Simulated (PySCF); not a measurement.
Molecule: `[Si](C)(C)(Cl)[Si](C)(Cl)Cl`, C$_{3}$H$_{9}$Cl$_{3}$Si$_{2}$.

Mapped SMILES: `[CH3:1][Si:2]([CH3:3])([Cl:4])[Si:5]([CH3:6])([Cl:7])[Cl:8]` (H(Xn): hydrogen on atom n).

Geometry PBE0-D3(BJ)/def2-SVP throughout; GIAO in PySCF 2.14.0 with density-fitted response routines, gas phase, one conformer, non-relativistic; equivalent atoms averaged; basis pcSseg-1.

(1) How do the absolute shieldings σ depend on the functional? (ppm; last column core-seconds on shared hosts with different chips, so compare them loosely)

(2) Which nucleus moves most, in ppm?

Results:

(1) 
```tsv
functional	kind	C6	C1/C3	Si5	Si2	Cl7/Cl8	Cl4	H(C6)	H(C1)/H(C3)	core-s
LDA	LDA	172.6	178.8	260.0	285.7	825.7	915.6	29.98	30.26	32
PBE	GGA	172.7	178.3	283.6	307.3	848.3	932.2	30.39	30.65	39
BLYP	GGA	167.8	173.5	270.8	294.7	843.3	927.0	30.58	30.83	48
BP86	GGA	172.1	177.8	281.9	305.5	847.2	931.7	30.44	30.71	51
OPBE	GGA	178.8	183.8	315.4	337.3	874.7	952.6	30.40	30.66	51
KT2	GGA	175.3	181.0	312.5	334.7	854.5	937.7	30.36	30.62	52
PBE0	global hybrid	177.9	183.2	303.1	325.7	880.4	958.8	30.46	30.72	58
WP04	global hybrid	165.7	170.7	288.4	309.8	872.6	946.8	30.75	31.00	44
wB97X-D	range-separated hybrid	178.1	183.5	303.0	325.9	885.2	962.0	30.59	30.85	55
```

(2) Cl7/Cl8 (chlorine bonded to Si): from 825.7 ppm with LDA to 885.2 ppm with wB97X-D. The smallest spread is 0.74 ppm, at H(C1)/H(C3). Proton shifts span only some 12 ppm, so a few tenths of a ppm matter as much there as several ppm in carbon.
